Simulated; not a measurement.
Reactions of C₃H₁₀F₂OSi₂ (`CO[SiH](F)CC[SiH2]F`).

Isolated molecules relaxed with PBE0-D4/def2-TZVP; ΔE leaves out vibrations. CCSD(T)/CBS adds triple-zeta CCSD(T) − MP2 to the extrapolated MP2 energy (def2 sets, frozen cores). This one scheme is used for every species. One conformer a species, not always the lowest.

(1) Order these by ΔE at CCSD(T)/CBS, lowest first. (Estimate.)
A. `CO[SiH](F)CC[SiH2]F` + NH₃ → `NC[SiH2]F` + `CO[SiH](C)F`
B. `CO[SiH](F)CC[SiH2]F` + `[AlH3]` → `F[SiH2][CH2][AlH2]` + `CO[SiH](C)F`
C. `CO[SiH](F)CC[SiH2]F` + CH₃SH → `CO[SiH](F)SC` + `CC[SiH2]F`
D. `CO[SiH](F)CC[SiH2]F` + `F[SiH2]S[SiH3]` → `CO[SiH](F)S[SiH2]F` + `F[SiH2]CC[SiH3]`

Largest T1 diagnostic: 0.012, for `CO[SiH](F)S[SiH2]F`.

## Answers

(1) B (-83.9 kJ/mol), C (-67.5 kJ/mol), D (+3.8 kJ/mol), A (+34.1 kJ/mol).

Wall-clock times of runs on species here: PBE0-D4/def2-TZVP vibrational analysis (9 runs), 6 s to 8.5 min each. They ran on 2 to 4 threads of various AMD EPYC, Arm Neoverse and Intel Xeon processors (where recorded), plus one NVIDIA H100 GPU for one of the runs. Some shared hosts and GPUs; development build.
